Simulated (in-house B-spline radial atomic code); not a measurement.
Successive ionisation energies of bohrium; each step leads to the configuration of the next row (after the last: [Rn] 5f5/2(6) 5f7/2(3)). Dirac energy differences include first-order Breit, QED and recoil terms. NIST's values go from ground level to ground level; the uncertainty of those that are theory runs from under 0.1 % in few-electron ions to several per cent in heavy many-electron ones. Computed with an all-electron radial atomic-structure program (B-spline basis): Dirac-Hartree-Fock, jj configuration that fills j = l - 1/2 first, finite nuclei.

A number in brackets counts the electrons of a j subshell.

| ion | configuration | ionisation energy (eV) | tabulated value (eV) | tabulated kind | computed minus tabulated (eV) | highest orbital | largest mean radius (bohr) |
| --- | --- | --- | --- | --- | --- | --- | --- |
| Bh | [Rn] 5f14 6d3/2(4) 6d5/2(1) 7s2 | 6.03 | 7.7 | semi-empirical | -1.67 | 6d5/2 | 3.0321 |
| Bh+ | [Rn] 5f14 6d3/2(4) 7s2 | ? | ? | semi-empirical | ? | ? | ? |
| Bh2+ | [Rn] 5f14 6d3/2(4) 7s1 | ? | ? | semi-empirical | ? | ? | ? |
| Bh3+ | [Rn] 5f14 6d3/2(4) | 35.86 | 37.3 | semi-empirical | -1.44 | 6d3/2 | 1.8493 |
| Bh4+ | [Rn] 5f14 6d3/2(3) | 47.90 | 49 | semi-empirical | -1.10 | 6d3/2 | 1.7745 |
| Bh5+ | [Rn] 5f14 6d3/2(2) | ? | ? | semi-empirical | ? | ? | ? |
| Bh6+ | [Rn] 5f14 6d3/2(1) | 73.93 | 74.9 | semi-empirical | -0.97 | 6d3/2 | 1.6601 |
| Bh7+ | [Rn] 5f14 | 129.66 | 134 | tabulated theory | -4.34 | 6p3/2 | 1.3228 |
| Bh8+ | [Rn] 5f5/2(6) 5f7/2(7) | 152.98 | 148 | tabulated theory | 4.98 | 6p3/2 | 1.2921 |
| Bh9+ | [Rn] 5f5/2(6) 5f7/2(6) | 177.10 | 178 | tabulated theory | -0.90 | 6p3/2 | 1.2639 |
| Bh10+ | [Rn] 5f5/2(6) 5f7/2(5) | 201.99 | 198 | tabulated theory | 3.99 | 6p3/2 | 1.2378 |
| Bh11+ | [Rn] 5f5/2(6) 5f7/2(4) | 227.61 | 228 | tabulated theory | -0.39 | 6p3/2 | 1.2136 |

Fill in the row of Bh+.

ionisation energy (eV): 16.38; tabulated value (eV): 17.5; computed minus tabulated (eV): -1.12; highest orbital: 7s1/2; largest mean radius (bohr): 2.8029.

Fill in the row of Bh2+.

ionisation energy (eV): 24.84; tabulated value (eV): 26.7; computed minus tabulated (eV): -1.86; highest orbital: 7s1/2; largest mean radius (bohr): 2.6663.

Fill in the row of Bh5+.

ionisation energy (eV): 60.61; tabulated value (eV): 62.1; computed minus tabulated (eV): -1.49; highest orbital: 6d3/2; largest mean radius (bohr): 1.7127.

Where is the largest jump?

From Bh to Bh+, by a factor of 2.72 (6.0261 to 16.379 eV); the highest orbital goes from 6d5/2 to 7s1/2.

How far is this level of theory from the measured and semi-empirical values?

Over those 7 rows the differences run from -1.86 to -0.972 eV (mean absolute value 1.4 eV). The calculation leaves out correlation and, in open shells, the multiplet splittings that an average leaves out.

Time and hardware: 13 timed runs behind this took 1.3 to 2.4 s of wall time each (median 1.7 s), on one thread (processor not recorded).
